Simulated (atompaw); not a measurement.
**Zr (Z = 40) PAW (atompaw): all-electron and pseudo phase curves**

zirconium, PAW, made with atompaw 4.2.0.5 (PBE, scalar-relativistic). Core [Ar] 3d10 4s2, reference 4p6 4d2 5s1.75 5p0 (charge +0.25). Waves: 5s (bound): rc 3.00 bohr; 5s channel at 4.1 Ry: rc 3.00 bohr; 4p (bound): rc 2.45 bohr; 5p (bound, empty): rc 3.00 bohr; 4d (bound): rc 2.80 bohr; 4d channel at -0.05 Ry: rc 2.80 bohr. Local part: troulliermartins scheme with l = 3 at -0.5 Ry, radius 2.50 bohr. Core correction: smooth core density matched at 1.80 bohr. Augmentation charge: sinc compensation charge, radius 2.30 bohr; PAW radius 3.00 bohr; waves and projectors: custom rrkj vanderbiltortho.

The phase is arctan(r·u′/u) with u = r·R(r), unwrapped; energies in Ry, scanned from -4 to 5 Ry. A pole is an energy at which the radial function vanishes at the test radius. The pseudo phase is shifted by a multiple of π to meet the all-electron one at the reference energy, and phase errors are pseudo minus all-electron; the curves can meet again beyond the range given. Levels narrower than the energy grid can be missing from the lists of poles.

| channel | radius (bohr) | reference energy (Ry) | poles, all-electron | poles, pseudo | unbroken range about the reference energy with phases within 0.05 rad | phase error 1 Ry above the reference energy (rad) |
| --- | --- | --- | --- | --- | --- | --- |
| s | 3.02 | -0.42 | 1.55 | -2.96, 1.54 | above -2.9 | -0.001 |
| p | 3.02 | -0.19 | -2.44, 2.55 | -2.44, 1.76 | below 0.4 | -0.075 |
| d | 3.02 | -0.37 | 0.02, 4.43 | 0.02, 4.57 | the whole range | +0.000 |

Note: ghost state, extra bound levels that the all-electron valence spectrum of the same l lacks: s at -40.7 eV. A true bound ghost makes a file unfit for plane-wave use.

Phases in the p channel:

```csv
E (Ry),all-electron,pseudo
-4.00,1.382,1.380
-3.52,1.362,1.359
-3.04,1.322,1.318
-2.56,0.204,0.188
-2.08,-1.766,-1.769
-1.60,-1.831,-1.834
-1.12,-1.901,-1.904
-0.64,-2.020,-2.022
-0.16,-2.299,-2.299
0.32,-3.207,-3.247
0.80,-4.176,-4.252
1.28,-4.480,-4.560
1.76,-4.606,-4.712
2.24,-4.678,-4.851
2.72,-4.729,-5.125
3.20,-4.774,-6.524
3.68,-4.820,-7.465
4.16,-4.877,-7.651
4.64,-4.964,-7.730
```

Run time: the atompaw run behind this needed 4.2 s of wall time on one thread (processor not recorded).
